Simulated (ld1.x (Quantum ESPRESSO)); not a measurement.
## selenium: what ld1.x (Quantum ESPRESSO) 7.5 does with a changed input

Command:

```bash
ld1.x < Se.in > Se.out
```

Input:

```
&input
   title='Se', zed=34., rel=0, dft='PZ', iswitch=3, isic=1,
   config='[Ar] 3d10 4s1.5 4p4.5',
   nld=3, rlderiv=1.80, eminld=-6.0, emaxld=5.0, deld=0.02
 /
 &inputp
   pseudotype=1, tm=.true., lloc=0,
   nlcc=.false.,
   file_pseudopw='Se.pp', file_wfcaegen='ae.wfc', file_wfcncgen='nc.wfc'
 /
3
4P  2  1   4.50   0.00  1.65  1.65  0.0
3D  3  2  10.00   0.00  0.50  0.50  0.0
4S  1  0   1.50   0.00  1.40  1.40  0.0
 &test
   configts(1)='3d10 4s1.5 4p4.5'
 /
```

Output:

```
Program LD1 v.7.5

 %%%%%%%%%%%%%%%%%%%%%%%%%%%%%%%%%%%%%%%%%%%%%%%%%%%%%%%%%%%%%%%%%%%%%%%%%%%%%%
     Error in routine ld1_readin (1):
     SIC available with all-electron only
 %%%%%%%%%%%%%%%%%%%%%%%%%%%%%%%%%%%%%%%%%%%%%%%%%%%%%%%%%%%%%%%%%%%%%%%%%%%%%%

     stopping ...
```

Problem. This input was made by a single change from one that runs to its end. What was changed?

Solution. The change: self-interaction correction asked for in a generation. The program refuses the input: "ld1_readin: SIC available with all-electron only".
